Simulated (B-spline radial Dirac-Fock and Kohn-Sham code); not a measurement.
K emission of Ac

System: atomic actinium, [Rn] 6d1 7s2.

Input file task.json (cfg lists n, l and occupation; rrms is the nuclear radius in fm):

```json
{"items": [{
  "Z": 89,
  "q": 0,
  "cfg": [[1, 0, 2], [2, 0, 2], [2, 1, 6], [3, 0, 2], [3, 1, 6], [3, 2, 10], [4, 0, 2], [4, 1, 6], [4, 2, 10], [4, 3, 14], [5, 0, 2], [5, 1, 6], [5, 2, 10], [6, 0, 2], [6, 1, 6], [6, 2, 1], [7, 0, 2]],
  "A": 227,
  "rrms": 5.6697,
  "do": ["binding", "quiet", "decay"],
  "holes": ["K", "L1", "L2", "L3", "M1", "M2", "M3", "M4", "M5", "N1", "N2", "N3", "N4", "N5", "N6", "N7"]
}]}
```

Launch: `python xray_run.py task.json out`

Level of theory: independent-particle rates on relativistic LDA orbitals of the hole state (multipoles up to L = 3, Coulomb Auger matrix elements, transition energies from Dirac-Fock); a radial atomic solver.

| line | multipole | energy (eV) | width (meV) | share (%) | tabulated share (%) |
| --- | --- | --- | --- | --- | --- |
| K-L1 | M1 | 86899.4 | 71.2 | 0.0896 | – |
| Kα2 | E1 | 87669.7 | 23600 | 29.7 | 29.7 |
| Kα1 | E1 | 90881.4 | 38400 | 48.4 | 48.2 |
| K-M1 | M1 | 101742.3 | 22.7 | 0.0286 | – |
| Kβ3 | E1 | 102089.0 | 4330 | 5.44 | 5.66 |
| Kβ1 | E1 | 102829.1 | 8510 | 10.7 | 11.0 |
| Kβ5'' | E2 | 103380.1 | 143 | 0.180 | – |
| Kβ5' | E2 | 103530.5 | 167 | 0.210 | – |
| Kβ2'' | E1 | 105630.5 | 1070 | 1.34 | 1.44 |
| Kβ2' | E1 | 105821.7 | 2160 | 2.72 | 2.90 |
| K-N4 | E2 | 106070.9 | 40.9 | 0.0515 | – |
| K-N5 | E2 | 106106.3 | 47.7 | 0.0600 | – |
| K-O2 | E1 | 106533.4 | 245 | 0.309 | – |
| K-O3 | E1 | 106575.9 | 493 | 0.620 | – |
| K-P2 | E1 | 106729.7 | 43.4 | 0.0546 | – |
| K-P3 | E1 | 106736.7 | 82.7 | 0.104 | – |

The listed lines hold 100.0 % of the radiative rate. The radiative width is 79.5 eV in the length form and 81.3 eV in the velocity form; the two differ because the transition energies are not eigenvalue differences of the potential that gave the orbitals. Kα2/Kα1 is 0.614 and Kβ/Kα is 0.280; a single-potential model such as this gives Kβ/Kα some per cent low, since it omits exchange and overlap corrections. Tabulated shares: Scofield radiative rates as tabulated in xraylib 4.2.

Values without a named source are computed, but for edge energies of neutral atoms, which are taken from tables.
